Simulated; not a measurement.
AlH$_{7}$OSiSn, SMILES `O[SiH2][AlH][SnH3]`. Charge 0, multiplicity 1. Sn: def2 effective core potential.

| atom | x (Å) | y (Å) | z (Å) |
| --- | --- | --- | --- |
| O1 | 2.2832 | 0.1363 | -0.5762 |
| Si2 | 1.5838 | -1.3263 | -0.2194 |
| Al3 | -0.8604 | -1.0691 | -0.0166 |
| Sn4 | -1.6689 | 1.4565 | 0.2644 |
| H5 | 1.9153 | 0.9133 | -0.1520 |
| H6 | 2.1441 | -1.8945 | 1.0476 |
| H7 | 2.0001 | -2.2419 | -1.3160 |
| H8 | -1.9106 | -2.2625 | -0.0243 |
| H9 | -0.3049 | 2.4913 | 0.4338 |
| H10 | -2.5380 | 2.0550 | -1.0833 |
| H11 | -2.6436 | 1.7419 | 1.6419 |

Q: What are the harmonic wavenumbers in cm⁻¹ at PBE0-D4/def2-TZVP (finite differences of forces, unscaled)? (Best estimate.)

A: Computed: 32, 44, 59, 179, 222, 261, 283, 314, 353, 385, 463, 567, 682, 726, 736, 738, 804, 854, 916, 938, 1884, 1905, 1917, 1919, 2152, 2208, 3908.

Q: Is this a minimum?

A: Yes, all 27 modes are real.

Q: Give the ideal-gas thermochemistry at 298.15 K and 1 bar (rigid rotor, harmonic oscillator; point group C1, symmetry number 1).

A: Zero-point energy 152.2 kJ/mol; H(298) − E = 179.9 kJ/mol; entropy 419.6 J/(mol·K), of which translation 174.7, rotation 122.6, vibration 122.3; G(298) − E = 54.8 kJ/mol. Modes under 100 cm⁻¹ are hindered rotations or soft bends, so the harmonic entropy is rough.

Q: Rotational constants (cm⁻¹)?

A: 0.1483, 0.02608, 0.02265.

Wall-clock times of runs on this molecule (11 atoms): PBE0-D4/def2-TZVP relaxation, 83 s; PBE0-D4/def2-TZVP vibrational analysis, 2.3 min. They ran on 4 threads of Arm Neoverse V2. The hosts were shared with other jobs. The program was a development build.
